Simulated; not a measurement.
Cost against result

Saddle point of C$_{2}$H$_{8}$BN, singlet (C₂H₈BN ([CH3][CH2][BH][NH2]) → BNH₂ ([BH][NH]) + C₂H₆ (CC); bonds formed: C2–H5; bonds broken: B1–C2, N4–H5), PBE0-D4/def2-TZVP structure:

```xyz
12
angstrom
B -0.5866 0.6985 0.8773
C 0.7369 -0.0820 -0.0623
C 0.1594 -1.3275 -0.7116
N -0.7862 1.9265 0.3784
H 0.1504 1.0761 -0.2326
H -0.9886 -0.0819 1.6913
H 1.3701 -0.2840 0.8047
H 1.4166 0.4300 -0.7661
H 0.9474 -2.0076 -1.0421
H -0.4825 -1.8719 -0.0165
H -0.4458 -1.0653 -1.5821
H -1.4913 2.5892 0.6617
```

Barriers are electronic and count from the start structure reached by relaxing down the imaginary mode.

Basis: as named in each row; cores frozen in the correlated methods. B3LYP uses VWN-RPA correlation. Extrapolation: Hartree–Fock as exp(−7.88 √X), correlation as X^−2.97.

Times are rough, for one single point on 4 threads of a shared host (Intel Xeon).

The estimate by CCSD(T) at an estimated basis limit (MP2 extrapolated from triple and quadruple zeta, plus CCSD(T) − MP2 in triple zeta) is 3.472 eV.

| method | basis | time (s) | barrier (eV) | method less estimate |
| --- | --- | --- | --- | --- |
| HF | STO-3G | under 1 | 6.288 | 2.816 |
| PBE-D4 | STO-3G | 1 | 4.482 | 1.010 |
| SPW92 | def2-SVP | 1 | 2.944 | -0.529 |
| B3LYP-D4 | 6-31G | 2 | 3.856 | 0.383 |
| PBE0-D4 | def2-SVP | 2 | 3.357 | -0.115 |
| PBE-D4 | def2-SVP | 2 | 3.099 | -0.373 |
| SPW92 | def2-TZVPP | 4 | 2.979 | -0.494 |
| wB97M-V | def2-SVP | 6 | 3.437 | -0.035 |
| PBE-D4 | def2-TZVPP | 6 | 3.130 | -0.342 |
| BLYP-D4 | def2-TZVPP | 6 | 3.281 | -0.192 |
| PBE0-D4 | def2-TZVPP | 6 | 3.367 | -0.105 |
| B3LYP-D4 | def2-TZVPP | 6 | 3.462 | -0.010 |
| CCSD(T) | def2-SVP | 7 | 3.561 | 0.089 |
| r2SCAN-D4 | def2-TZVPP | 7 | 3.308 | -0.165 |
| BHLYP-D4 | def2-TZVPP | 8 | 3.744 | 0.272 |
| CAM-B3LYP-D4 | def2-TZVPP | 8 | 3.538 | 0.066 |
| r2SCAN0-D4 | def2-TZVPP | 9 | 3.464 | -0.008 |
| B2PLYP | def2-TZVPP | 11 | 3.475 | 0.003 |
| B97M-V | def2-TZVPP | 12 | 3.466 | -0.006 |
| wB97M-V | def2-TZVPP | 13 | 3.455 | -0.017 |
| PBE-QIDH | def2-TZVPP | 13 | 3.489 | 0.017 |
| RPA on PBE | def2-TZVPP | 13 | 3.472 | 0.000 |
| wB97X-V | def2-TZVPP | 15 | 3.525 | 0.052 |
| MP2 | def2-QZVPP | 46 | 3.382 | -0.090 |
| CCSD(T) | def2-TZVPP | 110 | 3.493 | 0.020 |

All methods are single points on the PBE0-D4 structures.

The T1 diagnostic stays at or below 0.013.

Labels in which every atom is bracketed show which atoms are joined, not bond orders.
